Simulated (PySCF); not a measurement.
Work out the structure from these simulated measurements.

Formula: CH13NOSi5.

| Quantity | Value |
| --- | --- |
| NMR, other nuclei | isotropic shieldings of nuclei other than C and H, by class: 224 (1 N), 294 (1 O), 357 (1 Si), 369 (1 Si), 394 (1 Si), 407 (1 Si), 432 (1 Si) ppm [GIAO PBE0/pcSseg-1] |
| Dipole | 0.82 D [PBE0/pcSseg-1] |
| 13C NMR | chemical shifts (computed TMS as zero) by class: -15.0 (1 C) ppm [GIAO PBE0/pcSseg-1] |
| Rotational structure | rotational constants A, B, C: 1.033, 0.735, 0.497 GHz [GFN2-xTB] |
| 1H NMR | chemical shifts (computed TMS as zero) by class: 5.55 (1 H), 5.22 (1 H), 5.15 (3 H), 4.93 (1 H), 4.87 (3 H), 4.08 (1 H), 3.95 (1 H), 0.39 (1 H), 0.17 (1 H) ppm [GIAO PBE0/pcSseg-1] |

Electronic properties: PySCF, gas phase, density fitting. Levels stand in brackets. Geometry: GFN2-xTB, one conformer, isolated molecule. NMR classes are plain means over equivalent atoms (diastereotopic ones count apart unless rotation or inversion swaps them), as if these changed places fast.

**Question.** Give a SMILES that accounts for the data.

**Answer.** Numbering: `[SiH3:1][O:2][Si@H:3]1[SiH2:4][CH2:5][SiH2:6][N:7]1[SiH3:8]`. Its formula, CH13NOSi5, gives 1 degree of unsaturation: 1 ring and 0 π bonds in the structure found. The one carbon: ring sp3 carbon bound to silicon [C5] (-15.0 ppm). Hydrogen classes from least to most shielded: 1 H on an oxygen-bound silicon, Si3 (5.55 ppm), 1 H on an SiH2 silicon, Si6 (5.22 ppm), 3 H on an oxygen-bound silicon, Si1 (5.15 ppm), 1 H on an SiH2 silicon, Si6 (4.93 ppm), 3 H on an SiH3 silicon, Si8 (4.87 ppm), 1 H on an SiH2 silicon, Si4 (4.08 ppm), 1 H on an SiH2 silicon, Si4 (3.95 ppm), 1 H on an sp3 carbon bound to silicon, C5 (0.39 ppm), 1 H on an sp3 carbon bound to silicon, C5 (0.17 ppm). The other shieldings belong to: 224 ppm, nitrogen bridging silicon atoms [N7]; 294 ppm, siloxane oxygen [O2]; 357 ppm, oxygen-bound silicon [Si3]; 369 ppm, SiH2 silicon [Si6]; 394 ppm, oxygen-bound silicon [Si1]; 407 ppm, SiH3 silicon [Si8]; 432 ppm, SiH2 silicon [Si4]. The optimised geometry has point group C1 and is an asymmetric top. Structure: `[SiH3]O[Si@H]1[SiH2]C[SiH2]N1[SiH3]`. Computed isomers that give other values at the same levels: `C[SiH2][Si@H]1O[SiH2][SiH2]N1[SiH3]` (13C chemical shifts (computed TMS as zero) by class: -10.1 (1 C) ppm); `C[Si@@H]1[SiH2]N([SiH3])[Si@H]1O[SiH3]` (13C chemical shifts (computed TMS as zero) by class: -7.4 (1 C) ppm); `[SiH3]N([SiH3])[Si@@H]1O[SiH2]C[SiH2]1` (13C chemical shifts (computed TMS as zero) by class: -9.3 (1 C) ppm). The assignments are read from this structure; whether some other isomer fits the data as well wasn't checked. The mirror image fits equally.

Time and hardware: 4 timed runs behind this (PBE0/pcSseg-1 NMR shielding; inputs of 21 atoms) needed 45 to 73 s of wall time each, on one thread of Arm Neoverse V1 or Arm Neoverse V2. The hosts were shared, so the times are rough.
